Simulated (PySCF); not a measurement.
Geometry (Å), atoms numbered from 1 in this order:
```xyz
23

C     4.1946   -1.2542    0.2230
C     3.0626   -0.9282   -0.0831
Ge    1.2775   -0.4102   -0.5164
C     1.0016    1.4933   -0.1569
C    -0.4896    1.7963    0.0070
C    -1.2019    0.9323    1.0506
C    -1.3358   -0.5671    0.7323
C    -2.1383   -0.8172   -0.5414
C     0.0193   -1.2892    0.7015
H     5.1963   -1.5442    0.4862
H     1.0401   -0.7608   -1.9988
H     1.4543    2.1096   -0.9485
H     1.5444    1.7210    0.7760
H    -1.0009    1.6947   -0.9663
H    -0.6159    2.8554    0.2902
H    -2.2155    1.3386    1.2063
H    -0.6808    1.0420    2.0190
H    -1.9165   -1.0031    1.5657
H    -2.3218   -1.8933   -0.6844
H    -3.1156   -0.3109   -0.5031
H    -1.6157   -0.4576   -1.4425
H    -0.1021   -2.3520    0.4399
H     0.4928   -1.2580    1.6968
```

Geometry: PBE0-D3(BJ)/def2-SVP; GIAO absolute shieldings from PySCF 2.14, gas phase, non-relativistic, averaged over equivalent atoms.

At PBE0/pcSseg-1 (247 basis functions, 100 s wall time on 1 thread of an Intel Xeon Platinum 8375C, shared host):
```json
{"atoms": "C1", "σ (ppm)": "82.6"}
{"atoms": "C2", "σ (ppm)": "95.1"}
{"atoms": "C6", "σ (ppm)": "148.1"}
{"atoms": "C7", "σ (ppm)": "154.2"}
{"atoms": "C9", "σ (ppm)": "162.7"}
{"atoms": "C8", "σ (ppm)": "163.3"}
{"atoms": "C5", "σ (ppm)": "164.5"}
{"atoms": "C4", "σ (ppm)": "169.3"}
{"atoms": "Ge3", "σ (ppm)": "1473.9"}
{"atoms": "H11", "σ (ppm)": "26.72"}
{"atoms": "H18", "σ (ppm)": "29.15"}
{"atoms": "H10", "σ (ppm)": "29.21"}
{"atoms": "H15", "σ (ppm)": "29.62"}
{"atoms": "H14", "σ (ppm)": "29.69"}
{"atoms": "H17", "σ (ppm)": "29.85"}
{"atoms": "H16", "σ (ppm)": "29.87"}
{"atoms": "H12", "σ (ppm)": "30.07"}
{"atoms": "H23", "σ (ppm)": "30.14"}
{"atoms": "H22", "σ (ppm)": "30.17"}
{"atoms": "H19/H20/H21", "σ (ppm)": "30.26"}
{"atoms": "H13", "σ (ppm)": "30.43"}
```

Q: Predict the values at PBE/pcSseg-1 on the same geometry.

A: 
| atoms | σ at PBE/pcSseg-1 | change |
| --- | --- | --- |
| C1 | 82.6 | +0.0 |
| C2 | 91.9 | -3.2 |
| C6 | 141.5 | -6.6 |
| C7 | 146.7 | -7.5 |
| C9 | 155.2 | -7.5 |
| C8 | 158.5 | -4.8 |
| C5 | 158.3 | -6.2 |
| C4 | 161.8 | -7.5 |
| Ge3 | 1418.2 | -55.7 |
| H11 | 26.49 | -0.23 |
| H18 | 28.90 | -0.25 |
| H10 | 29.25 | +0.04 |
| H15 | 29.46 | -0.16 |
| H14 | 29.44 | -0.25 |
| H17 | 29.66 | -0.19 |
| H16 | 29.69 | -0.18 |
| H12 | 29.84 | -0.23 |
| H23 | 29.90 | -0.24 |
| H22 | 29.95 | -0.22 |
| H19/H20/H21 | 30.14 | -0.12 |
| H13 | 30.22 | -0.21 |

The largest change is at Ge3 (germanium bonded to 3 C, H, in a 6-membered ring). Cost: 247 basis functions, 2 min wall time on 1 thread of an Intel Xeon Platinum 8375C, shared host. The order of the carbon signals changes between the two levels.

Relativistic effects, spin–orbit coupling among them, are left out; they matter for Ge and for the light atoms bonded to it.
